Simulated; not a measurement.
A set of 12 reactions (group exchange), with CCSD(T)/CBS values in kJ/mol:

```
                                                                    reaction      ΔE
           `N=C(N)[Se][SiH3]` + `B/C=C/CC` → `B/C=C/[Se][SiH3]` + `CCC(=N)N`    -2.4
                           `[BH2][Zn][F]` + `ClCCl` → `[F][Zn][Cl]` + `BCCl`  -205.2
                                             `CBO` + `C#CC` → `CC#CBO` + CH₄   -47.8
                               `C#CCOCC` + `C[SiH3]` → `C#CCC[SiH3]` + `CCO`   -28.9
               `C[BH][InH2]` + `C[Se][GeH3]` → `C[Se][GeH2][BH][InH2]` + CH₄   -51.3
`C[CH]([SiH3])[AlH][AlH2]` + `CCCCl` → `C[CH2][AlH][AlH2]` + `CC([SiH3])CCl`    19.8
                       `O[SiH2][SiH2]Br` + `CBr` → `BrC[SiH2]Br` + `O[SiH3]`    -5.8
                               `B[SiH2]OC[SiH3]` + CH₄ → `B[SiH2]OCC` + SiH₄    16.9
 `O[SiH2][SiH](O)Cl` + `C=C[SiH2]O` → `C=C[Si@H](O)[Si@@H](O)Cl` + `O[SiH3]`    -1.8
                                             `CCCCC` + `BN` → `CCCBN` + `CC`   -31.6
                               `COCC=O` + `[ZnH2]` → `O=C[CH2][ZnH]` + CH₃OH   -88.8
             `[F][Al]1[CH2]O[SiH2]1` + CH₄ → `[CH3][Al]1[CH2]O[SiH2]1` + H–F   193.4
```

Gas-phase electronic energies from the program, PBE0-D4/def2-TZVP geometries. CCSD(T)/CBS adds triple-zeta CCSD(T) − MP2 to the extrapolated MP2 energy (def2 sets, frozen cores). This one scheme is used for every species. Double bonds are as drawn, so ΔE can hold a change between cis and trans. Functionals use def2-TZVPP. B3LYP here is the variant with VWN-RPA as its local correlation; programs differ in this. def2 core potentials past Kr. For Br, Ge, In, Se outer-core shells are correlated without core-valence functions, which leaves a few kJ/mol of doubt a bond. Scalar relativity is left out up to krypton. One conformer a species, not always the lowest. Close contacts that the SMILES don't draw, and that count in the energies: In···Se 2.97 Å in `C[Se][GeH2][BH][InH2]`.

Give the mean, mean absolute and largest difference (level minus CCSD(T)/CBS, kJ/mol) for: r2SCAN-D4, PBE0-D4, B3LYP-D4, ωB97X-V, ωB97M-V, B2PLYP, PBE, r2SCAN, MP2/def2-TZVPP, CCSD(T)/def2-TZVPP, HF/def2-QZVPP, MP2/def2-QZVPP, HF/CBS(def2), MP2/CBS(def2). (An estimate is asked.)

Computed: 
```csv
level,mean,mean absolute,largest
r2SCAN-D4,3.3,5.3,12.1
PBE0-D4,2.6,4.8,13.1
B3LYP-D4,4.7,6.4,18.4
ωB97X-V,4.7,5.2,20.7
ωB97M-V,3.8,4.4,18.8
B2PLYP,3.9,5.4,24.0
PBE,4.9,7.5,27.2
r2SCAN,3.5,5.6,14.5
MP2/def2-TZVPP,-0.4,3.0,-8.0
CCSD(T)/def2-TZVPP,1.8,2.6,8.8
HF/def2-QZVPP,4.0,12.7,50.2
MP2/def2-QZVPP,-1.5,2.8,-9.4
HF/CBS(def2),3.9,12.8,50.5
MP2/CBS(def2),-2.2,3.1,-11.6
```

The largest T1 diagnostic in the set is 0.016, for `[ZnH2]` (customary mark 0.02).

CCSD(T)/CBS is a level of theory with its own doubt, and the functionals carry their triple-zeta basis error, so these figures describe this set and don't rank the functionals.

Wall times of runs on species here (2 to 17 atoms): PBE0-D4/def2-TZVPP single point (44 runs), 0.15 to 14 s each on 2 to 4 threads, plus one NVIDIA H100 GPU for 3 of the runs; r2SCAN-D4/def2-TZVPP single point (44 runs), 0.5 to 17 s each on 2 to 4 threads, plus one NVIDIA H100 GPU for 3 of the runs; wB97X-V/def2-TZVPP single point (44 runs), 0.4 to 26 s each on 2 to 4 threads, plus one NVIDIA H100 GPU for 3 of the runs; CCSD(T)/def2-QZVPP single point (7 runs), 0.75 s to 4.8 min each on 2 to 4 threads; MP2/def2-QZVPP single point (31 runs), 3.9 to 68 s each on 2 to 4 threads, plus one NVIDIA H100 GPU for 3 of the runs; CCSD(T)/def2-TZVPP single point (40 runs), 0.25 s to 16 min each on 2 to 4 threads, plus one NVIDIA H100 GPU for 3 of the runs. They ran on various AMD EPYC, Arm Neoverse and Intel Xeon processors (where recorded). Some hosts and some GPUs were shared, and the program was a development build.
